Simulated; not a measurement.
The numbers below are computed, except where a source is named.
The meitnerium ion Mt4+, 105 electrons, occupied as [Rn] 5f14 6d5 (the NIST ground configuration).

Code: a radial shooting solver on a logarithmic mesh with Libxc functionals. Model: Dirac Kohn-Sham, PBE, spin-unpolarised, spherical densities, finite nucleus; open shells are shared between the two j in proportion to 2j + 1; Fermi nuclear charge, rms radius 6.02 fm (estimated from 0.836 A^(1/3) + 0.57 fm).

Energy parts (eV):
total: -1195847.53
kinetic: 1656862.08
electron-nucleus: -3260772.42
Hartree: 426119.91
exchange-correlation: -18057.10

Orbitals (lengths in bohr, moments of r in powers of bohr; <r^-3> diverges for s and p1/2):
[
 {"orbital": "1s1/2", "occ.": "2", "eigenvalue (eV)": "-177826.4", "<r^2>": "0.0001552", "<r^-3>": "-", "<1/r>": "173.6", "small-component weight": "1.92e-01"},
 {"orbital": "2s1/2", "occ.": "2", "eigenvalue (eV)": "-35680.90", "<r^2>": "0.002214", "<r^-3>": "-", "<1/r>": "46.06", "small-component weight": "4.71e-02"},
 {"orbital": "2p1/2", "occ.": "2", "eigenvalue (eV)": "-34727.20", "<r^2>": "0.001442", "<r^-3>": "-", "<1/r>": "46.52", "small-component weight": "4.76e-02"},
 {"orbital": "2p3/2", "occ.": "4", "eigenvalue (eV)": "-25431.22", "<r^2>": "0.002591", "<r^-3>": "66680", "<1/r>": "27.83", "small-component weight": "3.67e-02"},
 {"orbital": "3s1/2", "occ.": "2", "eigenvalue (eV)": "-9511.290", "<r^2>": "0.01456", "<r^-3>": "-", "<1/r>": "16.26", "small-component weight": "1.65e-02"},
 {"orbital": "3p1/2", "occ.": "2", "eigenvalue (eV)": "-9046.775", "<r^2>": "0.01276", "<r^-3>": "-", "<1/r>": "16.27", "small-component weight": "1.66e-02"},
 {"orbital": "3p3/2", "occ.": "4", "eigenvalue (eV)": "-6813.780", "<r^2>": "0.01873", "<r^-3>": "17880", "<1/r>": "11.30", "small-component weight": "1.33e-02"},
 {"orbital": "3d3/2", "occ.": "4", "eigenvalue (eV)": "-6083.037", "<r^2>": "0.01375", "<r^-3>": "3234", "<1/r>": "11.20", "small-component weight": "1.32e-02"},
 {"orbital": "3d5/2", "occ.": "6", "eigenvalue (eV)": "-5688.242", "<r^2>": "0.01528", "<r^-3>": "2204", "<1/r>": "10.41", "small-component weight": "1.25e-02"},
 {"orbital": "4s1/2", "occ.": "2", "eigenvalue (eV)": "-2699.294", "<r^2>": "0.06565", "<r^-3>": "-", "<1/r>": "6.933", "small-component weight": "6.37e-03"},
 {"orbital": "4p1/2", "occ.": "2", "eigenvalue (eV)": "-2473.887", "<r^2>": "0.06387", "<r^-3>": "-", "<1/r>": "6.852", "small-component weight": "6.29e-03"},
 {"orbital": "4p3/2", "occ.": "4", "eigenvalue (eV)": "-1844.993", "<r^2>": "0.08822", "<r^-3>": "5171", "<1/r>": "5.158", "small-component weight": "5.04e-03"},
 {"orbital": "4d3/2", "occ.": "4", "eigenvalue (eV)": "-1492.696", "<r^2>": "0.08419", "<r^-3>": "909.9", "<1/r>": "4.990", "small-component weight": "4.81e-03"},
 {"orbital": "4d5/2", "occ.": "6", "eigenvalue (eV)": "-1388.152", "<r^2>": "0.09123", "<r^-3>": "598.5", "<1/r>": "4.711", "small-component weight": "4.55e-03"},
 {"orbital": "4f5/2", "occ.": "6", "eigenvalue (eV)": "-924.9825", "<r^2>": "0.07904", "<r^-3>": "161.2", "<1/r>": "4.492", "small-component weight": "4.20e-03"},
 {"orbital": "4f7/2", "occ.": "8", "eigenvalue (eV)": "-894.5919", "<r^2>": "0.08215", "<r^-3>": "146.8", "<1/r>": "4.388", "small-component weight": "4.09e-03"},
 {"orbital": "5s1/2", "occ.": "2", "eigenvalue (eV)": "-708.1205", "<r^2>": "0.2573", "<r^-3>": "-", "<1/r>": "3.190", "small-component weight": "2.36e-03"},
 {"orbital": "5p1/2", "occ.": "2", "eigenvalue (eV)": "-609.1100", "<r^2>": "0.2683", "<r^-3>": "-", "<1/r>": "3.087", "small-component weight": "2.26e-03"},
 {"orbital": "5p3/2", "occ.": "4", "eigenvalue (eV)": "-433.4982", "<r^2>": "0.3687", "<r^-3>": "1435", "<1/r>": "2.429", "small-component weight": "1.75e-03"},
 {"orbital": "5d3/2", "occ.": "4", "eigenvalue (eV)": "-288.9532", "<r^2>": "0.4230", "<r^-3>": "225.2", "<1/r>": "2.221", "small-component weight": "1.51e-03"},
 {"orbital": "5d5/2", "occ.": "6", "eigenvalue (eV)": "-263.6996", "<r^2>": "0.4600", "<r^-3>": "144.9", "<1/r>": "2.106", "small-component weight": "1.41e-03"},
 {"orbital": "5f5/2", "occ.": "6", "eigenvalue (eV)": "-96.0381", "<r^2>": "0.6855", "<r^-3>": "27.19", "<1/r>": "1.704", "small-component weight": "9.71e-04"},
 {"orbital": "5f7/2", "occ.": "8", "eigenvalue (eV)": "-91.1058", "<r^2>": "0.7204", "<r^-3>": "24.23", "<1/r>": "1.659", "small-component weight": "9.30e-04"},
 {"orbital": "6s1/2", "occ.": "2", "eigenvalue (eV)": "-154.8913", "<r^2>": "1.114", "<r^-3>": "-", "<1/r>": "1.391", "small-component weight": "6.63e-04"},
 {"orbital": "6p1/2", "occ.": "2", "eigenvalue (eV)": "-120.8737", "<r^2>": "1.293", "<r^-3>": "-", "<1/r>": "1.277", "small-component weight": "5.72e-04"},
 {"orbital": "6p3/2", "occ.": "4", "eigenvalue (eV)": "-86.7429", "<r^2>": "1.898", "<r^-3>": "262.0", "<1/r>": "1.002", "small-component weight": "3.92e-04"},
 {"orbital": "6d3/2", "occ.": "2", "eigenvalue (eV)": "-47.9326", "<r^2>": "3.103", "<r^-3>": "26.98", "<1/r>": "0.7720", "small-component weight": "2.35e-04"},
 {"orbital": "6d5/2", "occ.": "3", "eigenvalue (eV)": "-44.9826", "<r^2>": "3.432", "<r^-3>": "16.76", "<1/r>": "0.7290", "small-component weight": "2.12e-04"}
]

The highest occupied level is 6d5/2 at -44.983 eV. The electron density at the nucleus is 2.674e+07 e/bohr^3.

Timing: the run behind this took 0.27 s of wall time on one thread (processor not recorded).
